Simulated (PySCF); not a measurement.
## Pb(IV) with different ligands

Computed with PySCF 2.14.0, B3LYP, def2-SVP on the ligands, density fitting, scalar-relativistic core potentials, no spin-orbit coupling, vacuum. The metal has def2-SVP with ECP60. Each complex is relaxed within the symmetry of a template of the same shape. Distances are means of the shortest metal–ligand contacts, charges and spins Mulliken's; removal energies are rigid, with the ligand's formal charge and no counterpoise, so too large; for an anion taken off a cation in vacuum most of it is the attraction of opposite charges, and multiply charged cations can part far more cheaply with an electron moved from ligand to metal.

| complex | point group | M–first ligand (Å) | charge on M (e) | HOMO–LUMO gap (eV) | removal of one first-named ligand (eV) | strongest infrared band, degenerate modes summed (cm⁻¹) | unstable modes (below −25 cm⁻¹) |
| --- | --- | --- | --- | --- | --- | --- | --- |
| [Pb(CCH)3]+ | D3h | 2.092 | 0.87 | 4.52 | 15.90 | 2125 | 0 |
| [Pb(CH3)3]+ | C3v | 2.252 | 0.75 | 5.03 | 17.26 | – | 3 |

What does the calculation give for [Pb(SH)3]+?

point group: C3h, M–first ligand (Å): 2.481, charge on M (e): 0.69, HOMO–LUMO gap (eV): 3.25, removal of one first-named ligand (eV): 15.74, strongest infrared band, degenerate modes summed (cm⁻¹): 2640, unstable modes (below −25 cm⁻¹): 0.
```xyz
7

Pb    0.0000    0.0000    0.4778
S     2.4236    0.5301    0.4730
H     2.7880   -0.7799    0.4752
S    -1.6708    1.8338    0.4730
H    -0.7186    2.8044    0.4753
S    -0.7527   -2.3639    0.4731
H    -2.0694   -2.0245    0.4753
```

Members with unstable modes aren't minima as they stand: saddle points kept by symmetry or, where the modes are soft, flat surfaces and noise. Moved off a saddle point of the template and relaxed again: [Pb(SH)3]+. One start shape was tried for each, so a minimum needn't be the lowest isomer.

Timing: 12 timed runs behind this (inputs of 7 to 13 atoms) took 0.9 s to 2 min of wall time each (median 34 s), on 2 threads of various Arm Neoverse and Intel Xeon processors. The hosts were shared with other jobs, which can slow a run.
